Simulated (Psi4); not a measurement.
Someone meant to run Psi4 with CCSD/STO-3G on C4H9O (SMILES CCCC[O]), doublet, geometry from GFN2-xTB.

Here is a job for Psi4.
```
memory 2 GB

molecule {
0 2
  C     2.34449256   -0.09813638   -0.00073337
  C     0.88937594   -0.48778015   -0.21704361
  C    -0.04543918    0.71839659   -0.09204646
  C    -1.50354472    0.27416734   -0.25316904
  O    -2.00858632   -0.48751152    0.68447693
  H     2.65776752    0.64052160   -0.73593568
  H     2.48402591    0.32489821    0.99135532
  H     2.98696168   -0.97020344   -0.09670548
  H     0.58443175   -1.23051715    0.52249205
  H     0.77427526   -0.93476375   -1.20784599
  H     0.08186284    1.16614618    0.89499254
  H     0.19852652    1.46432205   -0.85103369
  H    -2.14713345    1.18699457   -0.35187235
  H    -1.66133505   -0.18719037   -1.26330719
}

set basis sto-3g
set reference uhf
set docc [21, 1]

energy('ccsd')
print_variables()
```

Output, abridged:

```
   => Loading Basis Set <=

    Name: STO-3G
    Role: ORBITAL
    Keyword: BASIS

Traceback (most recent call last):
  File "psi4", line 375, in <module>
  File "<string>", line 36, in <module>
  File "site-packages/psi4/driver/driver.py", line 533, in energy
  File "site-packages/psi4/driver/procrouting/proc.py", line 871, in select_ccsd
  File "site-packages/psi4/driver/procrouting/proc.py", line 3066, in run_ccenergy
  File "site-packages/psi4/driver/procrouting/proc.py", line 1939, in scf_helper
  File "site-packages/psi4/driver/procrouting/proc.py", line 1442, in scf_wavefunction_factory

RuntimeError:
Fatal Error: Input DOCC array has the wrong dimensions
The most recent 5 function calls were:

psi::PsiException::PsiException(std::__cxx11::basic_string<char, std::char_traits<char>, std::allocator<char> >, char const*, int)

Printing out the relevant lines from the Psithon --> Python processed input file:
    """)
    core.IO.set_default_namespace("")
    core.set_global_option("BASIS", "sto-3g")
    core.set_global_option("REFERENCE", "uhf")
    core.set_global_option("DOCC", [21, 1])
--> energy('ccsd')
    print_variables()

!----------------------------------------------------------------------------------!
!                                                                                  !
! Fatal Error: Input DOCC array has the wrong dimensions                           !
! The most recent 5 function calls were:                                           !
! psi::PsiException::PsiException(std::__cxx11::basic_string<char,                 !
!     std::char_traits<char>, std::allocator<char> >, char const*, int)            !
!                                                                                  !
!----------------------------------------------------------------------------------!
```

Question: Find the mistake and give the fix.

Answer: docc doesn't fit the electrons and irreps. The program stops before any SCF cycle: `Fatal Error: Input DOCC array has the wrong dimensions`. Mend: drop docc.
```diff
 set reference uhf
-set docc [21, 1]
```
The mended run converges to -228.97790 Eh.
